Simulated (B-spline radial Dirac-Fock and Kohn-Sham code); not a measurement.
# X-ray form factors of plutonium in several charge states

Method: Dirac-Fock densities. Computed with a radial B-spline solver.

Configurations: Pu⁶⁴⁺ [Ar] 3d10 4s2; Pu⁶⁷⁺ [Ar] 3d9; Pu⁶⁸⁺ [Ar] 3d8. The first column is f₀ of Pu⁶⁴⁺, the others are differences from it.

```csv
s (Å⁻¹),Pu⁶⁴⁺,Δ Pu⁶⁷⁺,Δ Pu⁶⁸⁺
0,30.000,-3.000,-4.000
0.1,29.957,-2.985,-3.984
0.2,29.829,-2.942,-3.935
0.3,29.617,-2.872,-3.856
0.4,29.325,-2.775,-3.749
0.5,28.958,-2.657,-3.615
0.7,28.018,-2.364,-3.285
0.9,26.847,-2.024,-2.897
1.1,25.506,-1.668,-2.484
1.4,23.299,-1.167,-1.886
```
